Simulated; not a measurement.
Question: Successive ionisation energies (eV) of one element, from differences of total energies of ions in their ground configurations, starting at charge 66: 7851.3, 8020.9, 8191.2, 8362.1, 8533.2, 8757.4, 8934.5, 9112.3, 9290.7, 9469.2, 9959.1, 10109.1, 10255.9, 10454.8, 10607.3, 10756.5, 11066.9, 11225.0, 25987, 26387, 26775, 27313. Calculated with a radial shooting solver on a logarithmic mesh with Libxc functionals: non-relativistic Kohn-Sham, TPSS, spin-polarised, spherical densities, point nucleus; open shells are filled with parallel spins first (spin-orbit coupling, left out, can overturn this in heavy ions); meta-GGA in the generalised Kohn-Sham scheme; relativity is left out, which matters for an element this heavy. Which element is it?

Answer: Plutonium (Z = 94). The first species listed is Pu66+ in [Ar] 3d10, the last Pu87+ in [He] 2s2 2p3.

Run times: 23 timed runs behind this took 0.04 to 0.1 s of wall time each (median 0.08 s), on one thread (processor not recorded).
